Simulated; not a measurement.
The numbers below are computed, except where a source is named.
All-electron atom: Sg1.5+ in [Rn] 5f14 6d2.5 7s1 7p1 (fractional occupations, a model configuration). Code: a radial shooting solver on a logarithmic mesh with Libxc functionals. Model: scalar-relativistic Kohn-Sham, r2SCAN, spin-unpolarised, spherical densities, finite nucleus; meta-GGA in the generalised Kohn-Sham scheme; Fermi nuclear charge, rms radius 5.97 fm (estimated from 0.836 A^(1/3) + 0.57 fm).

Normalised radial functions P(r) = r R(r), r in bohr:

r	6s	6p	5f
0.0007646	0.1012	0.0029	0.0000
0.001236	0.1285	0.0060	0.0000
0.001997	0.1551	0.0124	0.0000
0.003253	0.1710	0.0257	0.0000
0.005257	0.1565	0.0509	0.0000
0.008496	0.0849	0.0946	0.0002
0.01373	-0.0584	0.1561	0.0012
0.02219	-0.2167	0.2029	0.0060
0.03586	-0.2015	0.1424	0.0278
0.05795	0.1315	-0.1006	0.1078
0.0944	0.3222	-0.2720	0.3234
0.1526	-0.2575	0.1120	0.6129
0.2465	-0.2690	0.3311	0.4982
0.3984	0.6563	-0.4254	-0.4109
0.6439	-0.2903	-0.1487	-1.1698
1.041	-1.1687	0.9420	-0.8908
1.682	-0.4793	0.7538	-0.3206
2.74	-0.0427	0.1637	-0.0508
4.427	-0.0006	0.0090	-0.0028
7.155	0.0000	0.0001	0.0000
11.56	0.0000	0.0000	0.0000

6s: eigenvalue -108.84 eV, 5 radial nodes at r = 0.0116, 0.0497, 0.129, 0.280, 0.591 bohr, <r> = 1.08 bohr, 90 % of the charge inside 1.53 bohr. 6p: eigenvalue -57.686 eV, 4 radial nodes at r = 0.0490, 0.139, 0.313, 0.683 bohr, <r> = 1.36 bohr, 90 % of the charge inside 1.95 bohr. 5f: eigenvalue -46.961 eV, 1 radial node at r = 0.332 bohr, <r> = 0.859 bohr, 90 % of the charge inside 1.33 bohr.

Time and hardware: the run behind this took 0.13 s (wall time) on one thread (processor not recorded).
